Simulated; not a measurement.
Consider the formal hydrolysis of a Ta–O bond: `C[O][Ta]([OH])([OH])([F])[F]` + H₂O → `[OH][Ta]([OH])([OH])([F])[F]` + CH₃OH.

Program: an electronic-structure code. Geometries: PBE0-D4/def2-TZVP. ΔE: electronic, gas phase. CCSD(T)/CBS is the MP2 limit (def2-TZVPP, def2-QZVPP) plus CCSD(T) − MP2 in def2-TZVPP, frozen cores. This one scheme is used for every species. DFT in def2-TZVPP. B3LYP here is the variant with VWN-RPA as its local correlation; programs differ in this. def2 core potentials past Kr. For Ta outer-core shells are correlated without core-valence functions, which leaves a few kJ/mol of doubt a bond. Each species was taken in one conformer, which may not be the lowest.

```csv
level,ΔE (kcal/mol)
PBE-D4,5.4
r2SCAN-D4,5.0
B3LYP-D4,5.3
ωB97M-V,4.3
PBE,4.8
r2SCAN,4.8
CCSD/def2-TZVPP,5.4
MP2/def2-QZVPP,6.5
```

**Question.** What does CCSD(T)/CBS give? (An estimate is asked.)

**Answer.** The program gave: +5.8 kcal/mol. The listed levels differ from it by -0.4, -0.8, -0.5, -1.5, -1.0, -1.0, -0.4, 0.7 kcal/mol.

Largest T1 diagnostic among the species: 0.018.

In def2-TZVPP, CCSD(T) changes the Hartree–Fock value by +2.6 kcal/mol (the triples alone add +0.5 kcal/mol) and MP2 changes it by +3.2 kcal/mol. The D4 term adds +0.8 kcal/mol with B3LYP and +0.5 kcal/mol with PBE0; it sums over pairs of atoms, weighted by their polarisabilities, and B3LYP, whose exchange is more repulsive, gets the larger term.

CCSD(T)/CBS has its own doubt, a few kJ/mol and more with outer-core shells, so smaller differences from it don't rank the levels.

Wall-clock times of runs on species here (3 to 12 atoms): PBE0-D4/def2-TZVPP single point (4 runs), 0.2 to 6 s each on 2 threads, plus one NVIDIA H100 GPU for one of the runs; CCSD(T)/def2-QZVPP single point (2 runs), 1.4 to 87 s each on 2 threads. The processor was AMD EPYC 7R13 (where recorded). Some hosts and some GPUs were shared with other jobs. The program was a development build.
